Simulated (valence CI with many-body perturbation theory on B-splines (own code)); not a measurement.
# Hyperfine factors and g values of Ra54+

Computed by configuration interaction combined with many-body perturbation theory (CI+MBPT): six valence electrons over a frozen Dirac-Fock core [Ar] 3d10, a basis of 9 s, 9 p, 8 d, 6 f, 3 g, 1 h functions for each j, with the one-electron correlation potential Σ1, the two-electron term Σ2, the three-electron term Σ3, Breit, model QED; selected CI, second order for the rest, scaled by the run's own slope (own B-spline code, finite nucleus).

No measured spectrum was set against this ion. As an estimate, large intervals hold to a few tenths of a per cent, small ones and those within an open d or f shell to about a per cent. Among the levels kept, up to 640 cm⁻¹ of a level comes from second order outside the variational space, and about a tenth of that is noise between levels of different J, which matters for small intervals.

A/g_I is the dipole constant over the nuclear g factor μ/I (μ in nuclear magnetons, uniformly magnetised nucleus), B/Q the quadrupole constant per barn. Both hold the static response of the core; the bare values leave it out. Large factors of s and p1/2 electrons are usually good to 5 to 10 %; those of open d and f shells near neutrality can be off by tens of per cent, and small factors of p3/2, d and f electrons come from cancelling terms and can be off by a factor of two or in sign, in half-filled shells by more. B is blank for J = 1/2, where it vanishes, and for nearly pure S terms. Energies count from the lowest level. Levels with J = 0 are left out.

Levels are named by their leading jj configuration (3d3/2^4 stands for four electrons in 3d with j = 3/2), which in mixed levels can hold well under half, so a name can repeat and another be missing. Letters in brackets count levels of one name in rising energy.

```csv
Level,E (× 10³ cm⁻¹),g,A/g_I (MHz),A/g_I bare,B/Q (MHz/b),B/Q bare
(4s^2 4p1/2^2 4p3/2^2) J=2,0.00,1.334,113000,109000,15700,15300
(4s^2 4p1/2^2 4p3/2 4d3/2) J=2,1649.6,1.046,85900,83900,-3490,-3350
(4s^2 4p1/2^2 4p3/2 4d3/2) J=1,1687.7,1.108,79300,77600,-107000,-105000
(4s^2 4p1/2^2 4p3/2 4d3/2) J=3,1691.9,1.089,84000,82200,257000,251000
(4s^2 4p1/2 4p3/2^3) J=1,1916.9,1.494,-199000,-196000,-119000,-116000
(4s^2 4p1/2 4p3/2^3) J=2,1961.8,1.151,428000,415000,-255000,-248000
(4s^2 4p1/2^2 4p3/2 4d5/2) J=4,2068.7,1.253,55100,53800,262000,255000
(4s^2 4p1/2^2 4p3/2 4d5/2) J=2,2107.9,1.238,40800,40600,-155000,-151000
(4s^2 4p1/2^2 4p3/2 4d5/2) J=3,2215.5,1.206,49100,48200,-7530,-6870
(4s^2 4p1/2^2 4p3/2 4d5/2) J=1,2256.5,1.055,-49000,-45000,32900,32200
(4s 4p1/2^2 4p3/2^3) J=2,3063.1,1.482,1010000,985000,-233000,-227000
(4s 4p1/2^2 4p3/2^3) J=1,3192.3,1.176,-750000,-730000,-91700,-89300
(4s^2 4p1/2^2 4d3/2^2) J=2,3331.5,0.764,57600,57900,1660,1620
(4s^2 4p1/2 4p3/2^2 4d3/2) J=2 [a],3519.4,1.032,227000,221000,-121000,-118000
(4s^2 4p1/2 4p3/2^2 4d3/2) J=1 [a],3520.1,1.005,188000,184000,-31300,-30800
(4s^2 4p1/2 4p3/2^2 4d3/2) J=3 [a],3559.7,1.075,219000,214000,895,1130
(4s^2 4p1/2 4p3/2^2 4d3/2) J=4,3599.2,1.048,249000,243000,41100,40800
(4s^2 4p1/2 4p3/2^2 4d3/2) J=2 [b],3658.2,0.808,349000,341000,136000,133000
(4s^2 4p1/2 4p3/2^2 4d3/2) J=3 [b],3745.3,1.182,14400,14100,28100,27600
(4s^2 4p1/2 4p3/2^2 4d3/2) J=2 [c],3759.4,1.257,147000,143000,-1340,-1720
(4s^2 4p1/2 4p3/2^2 4d3/2) J=1 [b],3774.1,1.529,297000,286000,18300,17900
(4s^2 4p1/2^2 4d3/2 4d5/2) J=3,3778.9,1.076,34400,34700,7670,7540
(4s^2 4p1/2^2 4d3/2 4d5/2) J=4,3808.5,1.044,38800,39000,90400,88900
(4s^2 4p1/2^2 4d3/2 4d5/2) J=2,3820.8,1.149,31000,31300,-24800,-24600
(4s^2 4p1/2^2 4d3/2 4d5/2) J=1,3846.4,1.515,7290,7580,12500,12400
(4s^2 4p1/2 4p3/2^2 4d3/2) J=1 [c],3848.2,0.859,-283000,-273000,13100,13100
(4s^2 4p1/2 4p3/2^2 4d5/2) J=3 [a],3922.5,1.308,-103000,-100000,29900,29400
(4s^2 4p1/2 4p3/2^2 4d5/2) J=4 [a],3924.3,1.301,-59000,-57300,79200,77700
(4s^2 4p1/2^2 4p3/2 4f5/2) J=3,3977.5,0.979,32100,31800,-52400,-51600
(4s^2 4p1/2 4p3/2^2 4d5/2) J=4 [b],3984.4,1.178,215000,209000,6390,6490
(4s^2 4p1/2 4p3/2^2 4d5/2) J=5,4000.7,1.193,193000,188000,48100,47400
(4s^2 4p1/2 4p3/2^2 4d5/2) J=1,4003.7,0.918,629000,615000,4740,4660
(4s^2 4p1/2^2 4p3/2 4f5/2) J=2,4014.2,0.928,14800,15700,-151000,-147000
(4s^2 4p1/2^2 4p3/2 4f5/2) J=1,4033.5,0.475,-75900,-70500,24000,23000
```

Cost: the calculation behind this took 15 min of wall time on one thread of Intel Xeon at 2.3 GHz. The host was shared, so the time is rough.
